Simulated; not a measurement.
Results of a calculation; reference values are marked as such.
Kinetic energies: the exact non-interacting value of the Kohn-Sham orbitals and orbital-free approximations, as 100 (|E| - |E exact|)/|E exact|, negative where the magnitude is too small. Species: Og [Rn] 5f14 6d10 7s2 7p6; Cd2+ [Kr] 4d10; Mo [Kr] 4d5 5s1; Eu+ [Xe] 4f7 6s1. Level of theory: non-relativistic Kohn-Sham, exchange-only LDA, spin-polarised, spherical densities, point nucleus (a radial shooting solver on a logarithmic mesh with Libxc functionals). Every spin shell is full or empty, so the densities are truly spherical. Functionals are evaluated on that one density, not self-consistently.

functional	Og	Cd2+	Mo	Eu+
exact (hartree)	46303.5	5456.96	3969.33	10413.7
Thomas-Fermi	-4.08	-5.36	-5.58	-5.02
von Weizsacker	-68.96	-57.91	-56.00	-61.53
TF + vW	+26.96	+36.73	+38.42	+33.45
TF + vW/9	-0.63	-0.68	-0.69	-0.74
TF + vW/5	+2.13	+3.06	+3.22	+2.68
LC94	+0.03	+0.07	+0.07	-0.02
APBEK	+0.03	+0.12	+0.13	+0.02
Perdew 92	-0.62	-0.67	-0.68	-0.74
LKT	+13.74	+19.47	+20.51	+17.45
DePristo-Kress	-0.22	-0.09	-0.07	-0.21

Cost: 4 timed runs behind this took 0.28 to 0.52 s of wall time each, on one thread (processor not recorded).
